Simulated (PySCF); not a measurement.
CH5F2InS, neutral, multiplicity 1. Atoms are numbered in the order given.

```xyz
10

In     0.1020     0.4765     0.0000
F      1.1241    -0.2004    -1.5708
F      1.1241    -0.2004     1.5708
C     -1.3025     2.1002     0.0000
H     -1.9253     2.0298     0.9013
H     -1.9253     2.0298    -0.9013
H     -0.7475     3.0481     0.0000
S     -0.8166    -2.1974     0.0000
H      0.1230    -2.1470    -0.9825
H      0.1230    -2.1470     0.9825
```
Charge 0, spin multiplicity 1.

The structure is a stationary point at B3LYP-D3(BJ)/def2-SVP. The structure was generated by enumeration; whether it is a known compound was not checked. The def2 effective core potentials stand for the cores of In; spin–orbit coupling is left out.

Method: C-PCM-M06-2X/def2-SVP (PySCF).

The values are the electrostatic part of the solvation free energy, E(continuum) − E(gas) at the gas-phase geometry, in a cavity of scaled van der Waals radii (PySCF's table); cavitation and dispersion terms are not included. A continuum can't describe solvent molecules that bind to the metal. In vacuum the orbital gap is 9.74 eV. The dipole moment in vacuum is 3.21 D.

Computed values in water (ε = 78.36), dichloromethane (ε = 8.93), ethylethanoate (ε = 5.99):
```json
[
 {"solvent": "water", "ε": "78.36", "ΔG(elec) (kcal/mol)": "-12.0", "dipole (D)": "3.76", "gap (eV)": "9.56"},
 {"solvent": "dichloromethane", "ε": "8.93", "ΔG(elec) (kcal/mol)": "-10.7", "dipole (D)": "3.70", "gap (eV)": "9.59"},
 {"solvent": "ethylethanoate", "ε": "5.99", "ΔG(elec) (kcal/mol)": "-10.0", "dipole (D)": "3.66", "gap (eV)": "9.60"}
]
```
